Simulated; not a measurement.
The numbers below are computed, except where a source is named.
All-electron atom: Cl4+ in [Ne] 3s2 3p0.75 4s0.25 (fractional occupations, a model configuration). Code: a radial shooting solver on a logarithmic mesh with Libxc functionals. Model: non-relativistic Kohn-Sham, LDA (Slater exchange, Perdew-Wang correlation), spin-unpolarised, spherical densities, point nucleus.

Radial electron density D(r) = 4 pi r^2 rho(r):

r (bohr)  D(r) (e/bohr)
0.005656          1.066
0.006428          1.341
0.007306          1.681
0.008303          2.100
0.009437          2.610
0.01081           3.269
0.01229           4.017
0.01397           4.902
0.01587           5.936
0.01804           7.126
0.0205            8.470
0.02349           10.05
0.0267            11.65
0.03035           13.32
0.03449           14.97
0.0392            16.52
0.04455           17.87
0.05063           18.89
0.05801           19.49
0.06593           19.51
0.07494           19.00
0.08517           18.00
0.0968            16.66
0.11              15.22
0.126             13.91
0.1433            13.19
0.1628            13.19
0.1851            13.95
0.2103            15.34
0.239             16.99
0.2739            18.49
0.3113            19.14
0.3538            18.68
0.4021            17.03
0.457             14.38
0.5194            11.22
0.595             7.934
0.6763            5.454
0.7686            3.838
0.8736            3.047
0.9929            2.803
1.128             2.741
1.283             2.569
1.469             2.145
1.67              1.589
1.898             1.036
2.157            0.6123
2.452            0.3513
2.787            0.2140
3.193            0.1360
3.629           0.08558
4.124           0.04651
4.687           0.02040
5.327          0.006930
6.055          0.001763
6.937         0.0002896

D(r) has 2 maxima, at r = 0.0623, 0.316 bohr, and minima at 0.153 bohr, inside which lie 2.18 electrons.

The run behind this needed 0.07 s on one thread (processor not recorded).
